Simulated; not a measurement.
Consider the formal exchange of groups at a B–C bond: `CB1C[SiH2]1` + `N/C=C\S` → `B1C[SiH2]1` + `C/C(S)=C/N`.

Calculated with an electronic-structure code (gas phase, PBE0-D4/def2-TZVP geometries, no zero-point term in ΔE). CCSD(T)/CBS is the MP2 limit (def2-TZVPP, def2-QZVPP) plus CCSD(T) − MP2 in def2-TZVPP, frozen cores. Double bonds are as drawn, so ΔE can hold a change between cis and trans. Each species was taken in one conformer, which may not be the lowest.

| species | SCS-MP2/def2-QZVPP energy (Eh) |
| --- | --- |
| `CB1C[SiH2]1` | -394.04433 |
| `N/C=C\S` | -531.45434 |
| `B1C[SiH2]1` | -354.79015 |
| `C/C(S)=C/N` | -570.69458 |

Question: Work out ΔE.

Answer: ΔE = (-354.79015) + (-570.69458) − (-394.04433) − (-531.45434) = 0.01394 Eh = +8.7 kcal/mol. CCSD(T)/CBS gives +9.2 kcal/mol.

Largest T1 diagnostic among the species: 0.014.

In def2-TZVPP, CCSD(T) changes the Hartree–Fock value by −2.1 kcal/mol (the triples alone add −0.5 kcal/mol) and MP2 changes it by −2.4 kcal/mol.

Wall-clock times of runs on species here (8 to 12 atoms): PBE0-D4/def2-TZVPP single point (4 runs), 1.9 to 3.6 s each; CCSD(T)/def2-TZVPP single point (4 runs), 19 s to 7.4 min each. They ran on 2 to 4 threads of Arm Neoverse V1 or Arm Neoverse V2. The hosts were shared, and the program was a development build.
